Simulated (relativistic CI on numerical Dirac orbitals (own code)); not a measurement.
Method of calculation: Dirac-Coulomb-Breit CI, orbitals from a KLI potential per configuration, a model potential for QED, unscaled Slater integrals (own radial code, finite nucleus).

The strongest absorption lines from the ground level of an ion, among the configurations computed and to levels below about 56.3 eV (vacuum wavelength in nm, gf): 25.980 (0.75), 26.169 (1.3), 26.194 (0.2), 26.369 (0.13), 32.643 (0.21), 42.598 (0.51), 45.328 (1.3), 47.832 (0.41).

Q: Which ion is it?
A. Rg8+
B. Mt6+
C. Rg10+
D. Nh10+

A: A. Rg8+ has 103 electrons and the ground level 6p6.6d3 4F_3/2; the strongest line goes to 6p6.6d2.7p 2D°_3/2. The pattern of lines fixes the number of electrons, and along that sequence the line energies rise steadily with the charge (about as its square where n changes within one kind of shell, about linearly where n is kept but much faster in heavy ions where fine structure, which grows about as Z⁴, sets the gap, and irregularly where shells cross), which fixes Z. Configurations outside the model, such as inner-shell arrays, can give stronger lines. At this charge configurations can still be misplaced by up to about 7 % of their energy. Terms inside the open d or f shell come out 10 to 20 % too wide with unscaled integrals. Levels and lines within the n = 5 or 6 shells can be off by up to 10 % or somewhat more, and those that change n by about 2 %, since core polarisation is missing.

LS names give the leading component of a level, which can be under half, so a name can repeat, a term be missing and a line seem to break the LS rules.

Timing: the calculation behind this took 4.4 s (wall time) on one thread of Intel Xeon 6975P-C (Granite Rapids). The host was shared with other jobs, which can slow a run.
